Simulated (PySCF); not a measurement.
Choosing a molecule for a target property.

Each SMILES stands for a single optimised conformer of the isolated species, non-relativistic unless stated; the electronic structure was computed with PySCF and density fitting.

The conformers computed, where there is a choice (atom-mapped SMILES and torsion angles):
- `[CH3:1][C:2](=[O:3])/[P:4]=[P:5]\[C:6]([F:7])([F:8])[F:9]`: C1–C2–P4–P5 -103°, P4–P5–C6–F7 166°
- `[CH2:1]=[CH:2][CH2:3][C@@H:4]1[CH2:5][O:6][BH:7][O:8]1`: C1–C2–C3–C4 -113°, C2–C3–C4–C5 -67°
- `[BH:1]1[O:2][CH2:3][C@@H:4]([CH:5]2[CH2:6][CH2:7]2)[O:8]1`: C3–C4–C5–C6 -91°
- `[CH3:1][C@@H:2]1[CH2:3]/[C:4]1=[CH:5]/[B:6]([OH:7])[OH:8]`: C4–C5–B6–O7 0°, H–O7–B6–C5 180°, H–O8–B6–C5 0°
- `[OH:1][B:2]([OH:3])[C@@:4]12[CH2:5][CH2:6][C@@H:7]1[CH2:8]2`: O1–B2–C4–C5 -172°, H–O1–B2–O3 -2°, H–O3–B2–O1 -1°

(1) Wanted: static isotropic polarisability below 82 au (B3LYP/def2-SVPD) and dipole moment above 2.4 D (B3LYP/def2-SVPD), at PBE0-D3(BJ)/def2-SVP geometries. Which candidate meets both?
A. `CC(=O)/P=P\C(F)(F)F`
B. `B1OC[C@@H](C2CC2)O1`
C. `C[C@@H]1C/C1=C/B(O)O`
D. `C=CC[C@@H]1COBO1`

(2) Wanted: lowest singlet excitation between 4 eV and 5.5 eV (TDDFT B3LYP/def2-SVPD) and electronic spatial extent ⟨r²⟩ about the centre of nuclear charge above 1000 bohr² (B3LYP/def2-SVPD), at PBE0-D3(BJ)/def2-SVP geometries. Which candidate meets both?
A. `C1[C@@H](C)/C1=C\B(O)O`
B. `B1OC[C@@H](C2CC2)O1`
C. `[C@H]1(COBO1)CC=C`
D. `OB(O)[C@@]12CC[C@@H]1C2`
E. `CC(=O)/P=P\C(F)(F)F`

(3) Wanted: HOMO–LUMO gap below 6.7 eV (B3LYP/def2-SVPD) and lowest triplet excitation (Tamm–Dancoff) above 3 eV (TDA B3LYP/def2-SVPD), at PBE0-D3(BJ)/def2-SVP geometries. Which candidate meets both?
A. `C=CC[C@@H]1COBO1`
B. `CC(=O)/P=P\C(F)(F)F`
C. `OB(O)[C@@]12CC[C@@H]1C2`
D. `B1OC[C@@H](C2CC2)O1`

Results:

(1) B. Computed values:
```
             species  static isotropic polarisability  dipole moment
 B1OC[C@@H](C2CC2)O1                          75.2 au         2.54 D
    C=CC[C@@H]1COBO1                          79.2 au         2.24 D
C[C@@H]1C/C1=C/B(O)O                          83.9 au         0.83 D
 CC(=O)/P=P\C(F)(F)F                          95.6 au         2.91 D
```

(2) A. Computed values:
```
                species  lowest singlet excitation  electronic spatial extent ⟨r²⟩ about the centre of nuclear charge
    CC(=O)/P=P\C(F)(F)F                    2.62 eV                                                         1471 bohr²
 C1[C@@H](C)/C1=C\B(O)O                    5.47 eV                                                         1170 bohr²
OB(O)[C@@]12CC[C@@H]1C2                    5.62 eV                                                          968 bohr²
      [C@H]1(COBO1)CC=C                    6.70 eV                                                         1131 bohr²
    B1OC[C@@H](C2CC2)O1                    7.21 eV                                                         1012 bohr²
```

(3) C. Computed values:
```
                species  HOMO–LUMO gap  lowest triplet excitation (Tamm–Dancoff)
    CC(=O)/P=P\C(F)(F)F        3.60 eV                                   2.09 eV
OB(O)[C@@]12CC[C@@H]1C2        6.30 eV                                   5.58 eV
       C=CC[C@@H]1COBO1        7.11 eV                                   4.39 eV
    B1OC[C@@H](C2CC2)O1        8.15 eV                                   6.63 eV
```

Run times: 5 timed runs behind this (TDDFT B3LYP/def2-SVPD; inputs of 12 to 17 atoms) took 2.4 to 9 min of wall time each (median 4.6 min), on one thread of Arm Neoverse N1 or Arm Neoverse V2. The hosts were shared with other jobs, which can slow a run.
